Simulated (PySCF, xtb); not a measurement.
B(F)3(HOMe) (CH4BF3O), SMILES CO.FB(F)F (of its parts, which are bonded in the computed structure), neutral, multiplicity 1.

Harmonic wavenumbers (cm⁻¹) from xtb with GFN2-xTB at its own minimum, in rising order: 59, 159, 164, 264, 277, 348, 407, 436, 527, 683, 811, 1032, 1037, 1132, 1187, 1227, 1266, 1399, 1445, 1462, 3002, 3013, 3051, 3440.

**Question.** What does r2SCAN-D4/def2-SVP in PySCF give at its own minimum? (An estimate is asked for; the answer gives what the named calculation found.)

**Answer.** 57, 163, 179, 297, 310, 391, 464, 500, 625, 659, 845, 1042, 1088, 1174, 1301, 1312, 1377, 1450, 1467, 1482, 3061, 3177, 3206, 3783. Paired by order, the mean absolute difference is 68 cm⁻¹ and the zero-point energies are 39.8 and 42.0 kcal/mol.
